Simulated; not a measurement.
Gas-phase electronic energies from the program, PBE0-D4/def2-TZVP geometries. CCSD(T)/CBS is the MP2 limit (def2-TZVPP, def2-QZVPP) plus CCSD(T) − MP2 in def2-TZVPP, frozen cores. This one scheme is used for every species. DFT in def2-TZVPP. For Ge outer-core shells are correlated without core-valence functions, which leaves a few kJ/mol of doubt a bond. Scalar relativity is left out up to krypton. One conformer a species, not always the lowest.

Consider the redistribution: `CC[O][Ge]([O]C)([O]C)[O]CC` + `FBF` → `CC[O][GeH]([O]C)[O]C` + `CCOB(F)F`.

`CC[O][Ge]([O]C)([O]C)[O]CC`:

Z-matrix (Å, degrees):
```
C
C 1 1.508
H 1 1.092 2 110.5
H 1 1.092 2 110.5 3 119.8
H 1 1.093 2 110.4 3 -120.1
O 2 1.421 1 108.5 3 -60.0
H 2 1.098 1 110.3 3 61.0
H 2 1.098 1 110.3 3 179.0
Ge 6 1.754 2 118.6 1 177.9
O 9 1.755 6 112.8 2 59.1
O 9 1.754 6 112.9 2 -57.3
O 9 1.755 6 103.1 2 -179.4
C 10 1.413 9 118.5 6 57.4
C 11 1.421 9 118.6 6 -57.3
C 12 1.414 9 118.4 6 179.5
H 13 1.096 10 112.0 9 -60.8
H 13 1.096 10 112.0 9 61.0
H 13 1.092 10 107.6 9 -179.9
C 14 1.508 11 108.5 9 177.8
H 14 1.098 11 110.3 9 -61.2
H 14 1.098 11 110.4 9 56.9
H 15 1.096 12 112.0 9 -60.8
H 15 1.092 12 107.6 9 -179.9
H 15 1.096 12 112.0 9 60.9
H 19 1.092 14 110.5 11 -60.0
H 19 1.092 14 110.5 11 59.7
H 19 1.093 14 110.4 11 179.8
```

`FBF`:

Cartesian coordinates in Å:
```
F 0.543 -1.112 0.376
B -0.032 -0.001 -0.024
F 0.476 1.140 0.384
H -0.987 -0.027 -0.736
```

`CC[O][GeH]([O]C)[O]C`:

Cartesian coordinates in Å:
```
C 2.588 -1.209 1.580
C 1.269 -1.062 0.865
O 0.766 0.246 1.105
Ge -0.696 0.773 0.291
O -0.499 0.756 -1.468
C 0.382 1.676 -2.071
O -1.932 -0.436 0.607
C -3.114 -0.465 -0.166
H 3.310 -0.476 1.212
H 2.460 -1.054 2.654
H 2.998 -2.209 1.421
H 0.552 -1.808 1.226
H 1.400 -1.228 -0.212
H -1.018 2.181 0.805
H 0.272 1.589 -3.154
H 1.427 1.470 -1.811
H 0.156 2.713 -1.790
H -2.899 -0.544 -1.236
H -3.688 -1.341 0.142
H -3.733 0.425 0.001
```

`CCOB(F)F`:

Cartesian coordinates in Å:
```
C 0.458 1.106 0.794
C -0.031 -0.320 0.733
O -0.973 -0.489 -0.325
B -0.601 -0.892 -1.545
F 0.657 -1.190 -1.854
F -1.511 -1.009 -2.495
H 1.129 1.235 1.646
H -0.380 1.796 0.907
H 1.006 1.370 -0.113
H -0.557 -0.591 1.650
H 0.804 -1.014 0.602
```

```csv
level,ΔE (kcal/mol)
r2SCAN0,-23.0
CCSD(T)/def2-TZVPP,-19.1
```

Problem. What does CCSD(T)/CBS give? (An estimate is asked.)

Solution. The program gave: -19.5 kcal/mol. The listed levels differ from it by -3.5, 0.4 kcal/mol.

Largest T1 diagnostic among the species: 0.013.

The D4 term adds +2.5 kcal/mol with B3LYP and +1.6 kcal/mol with PBE0; it sums over pairs of atoms, weighted by their polarisabilities, and B3LYP, whose exchange is more repulsive, gets the larger term. At CCSD(T), def2-SVP lies −3.3 kcal/mol from the extrapolated value and def2-TZVPP +0.5 kcal/mol. Leaving LDA and LC-ωPBE aside and taking each functional with its dispersion term where it has one, the values, not all of them listed here, spread over 3.1 kcal/mol, from B97M-V to revPBE-D4. LDA lies −2.2 kcal/mol from PBE without D4.

B3LYP here is the variant with VWN-RPA as its local correlation; programs differ in this.

CCSD(T)/CBS has its own doubt, a few kJ/mol and more with outer-core shells, so smaller differences from it don't rank the levels.

Wall-clock times of runs on species here (4 to 27 atoms): revPBE-D4/def2-TZVPP single point (4 runs), 0.55 to 3.1 s each on 2 to 11 threads, plus one NVIDIA H100 GPU for 2 of the runs; PBE-D4/def2-TZVPP single point (4 runs), 0.75 to 4 s each on 2 to 11 threads, plus one NVIDIA H100 GPU for 2 of the runs; LC-wPBE/def2-TZVPP single point (3 runs), 3.1 to 4.2 s each on 4 to 11 threads, plus one NVIDIA H100 GPU for 2 of the runs; MP2/def2-QZVPP single point (3 runs), 6.5 to 38 s each on 4 to 11 threads, plus one NVIDIA H100 GPU for 2 of the runs; CCSD(T)/def2-QZVPP single point, 46 s on 2 threads; PBE0-D4/def2-TZVP vibrational analysis (2 runs), 14 s to 4.2 min each on 2 to 4 threads. The processor was Arm Neoverse N1 (where recorded). Some hosts and some GPUs were shared, so the times are rough. The program was a development build.
